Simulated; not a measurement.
Values are calculated unless marked as measured or tabulated.
Polarisability of the radon ion Rn6+, [Hg], at imaginary frequency. Code: a radial shooting solver on a logarithmic mesh with Libxc functionals. Model: non-relativistic Kohn-Sham, PBE, spin-polarised, spherical densities, point nucleus; relativity is left out, which matters for an element this heavy. Response by self-consistent Sternheimer equations with the Hartree and adiabatic LDA kernel.

| w (hartree) | alpha1(iw) (bohr^3) | alpha2(iw) (bohr^5) |
|---|---|---|
| 0.00266 | 6.951 | 14.06 |
| 0.0143 | 6.947 | 14.06 |
| 0.0360 | 6.927 | 14.05 |
| 0.0697 | 6.860 | 14.02 |
| 0.118 | 6.698 | 13.93 |
| 0.186 | 6.363 | 13.73 |
| 0.280 | 5.777 | 13.34 |
| 0.413 | 4.913 | 12.58 |
| 0.605 | 3.882 | 11.26 |
| 0.892 | 2.889 | 9.228 |
| 1.35 | 2.071 | 6.638 |
| 2.12 | 1.407 | 4.084 |
| 3.59 | 0.8187 | 2.116 |
| 6.94 | 0.3449 | 0.8273 |
| 17.5 | 0.08907 | 0.1722 |

Static values: alpha1 = 6.951 bohr^3 (1.030 angstrom^3; uncoupled 13.39), alpha2 = 14.06 bohr^5, alpha3 = 61.55 bohr^7. C6 = 29.39, C8 = 373.5, triple-dipole C9 = 132.9 atomic units. One-pole (London) frequency 4 C6 / (3 alpha1^2) = 0.811 hartree, against 2.817 for minus the highest occupied eigenvalue.

Cost: the calculation behind this took 3.1 s of wall time on one thread (processor not recorded).
